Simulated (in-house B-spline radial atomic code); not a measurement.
## Binding energies in the plutonium ion Pu⁷⁺

NIST's tabulated ground configuration is [Xe] 4f14 5d10 5f3 6s2 6p4; each binding energy is the energy of the ion with one electron taken from that subshell, relaxed, less that of the parent. Level of theory: Dirac-Hartree-Fock, average of configuration, Fermi nucleus of rms radius 5.8948 fm; calculated with a B-spline radial code for spherical atoms. Energies include first-order Breit, QED and recoil terms.

```tsv
subshell	X-ray name	binding energy (eV)	-ε (eV)	relaxation (eV)
1s	K	121885	122782.7	103.7
2s	L1	23217.5	23389.7	60.9
3s	M1	6045.6	6102.8	33.4
3d5/2	M5	3884	3924.0	34.1
4s	N1	1670.7	1690.9	14.3
4d3/2	N4	957	971.3	12.9
4d5/2	N5	909.2	922.3	12.4
5s	O1	459.4	465.5	4.6
5d3/2	O4	216.7	219.9	3.1
5d5/2	O5	207.1	209.9	2.9
6s	P1	141.4	142.5	0.7
6p	-	108.8	109.4	0.5
5f	-	95.5	96.83	1.48
```

Relaxation = -ε minus the binding energy without Breit, QED and recoil terms.

(1) What does it cost to remove two 5s electrons?

(2) What does it cost to remove both a 4s and a 4d3/2 electron?

(3) What does it cost to remove two 5d5/2 electrons?

Results:

(1) 947.98 eV, which is 29.11 eV more than the two single binding energies together.

(2) 2672.8 eV, which is 45.06 eV more than the two single binding energies together.

(3) 436.9 eV, which is 22.77 eV more than the two single binding energies together.

Cost: 37 timed runs behind this took 1.6 to 4.5 s of wall time each (median 3.2 s), on one thread (processor not recorded).
